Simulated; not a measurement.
Results of a calculation; reference values are marked as such.
Task: Species: Pu28+. Configuration: [Kr] 4d10 4f14 5s2 5p4. Level of theory: Dirac Kohn-Sham, PBE, spin-unpolarised, spherical densities, point nucleus; open shells fill j = l - 1/2 first (a radial shooting solver on a logarithmic mesh with Libxc functionals).

Spin-orbit splittings of the eigenvalues, e(l+1/2) - e(l-1/2), with zeta = 2 splitting/(2l+1) and mean radii in bohr:

shell  occ.  splitting (eV)  zeta (eV)  <r> j=l-1/2  <r> j=l+1/2
2p        6            4267       2845      0.04411      0.05462
3p        6               ?          ?       0.1335       0.1523
3d       10           198.9      79.56       0.1311       0.1366
4p        6           265.4      176.9       0.3048       0.3406
4d       10           49.05      19.62       0.3351       0.3454
4f       14           13.35      3.815       0.3286       0.3335
5p        4           80.17      53.45       0.6130       0.6680

Estimate the 3p splitting.

Result: 991.3 eV (zeta = 660.9 eV).

Run time: the calculation behind this took 0.15 s on one thread (processor not recorded).
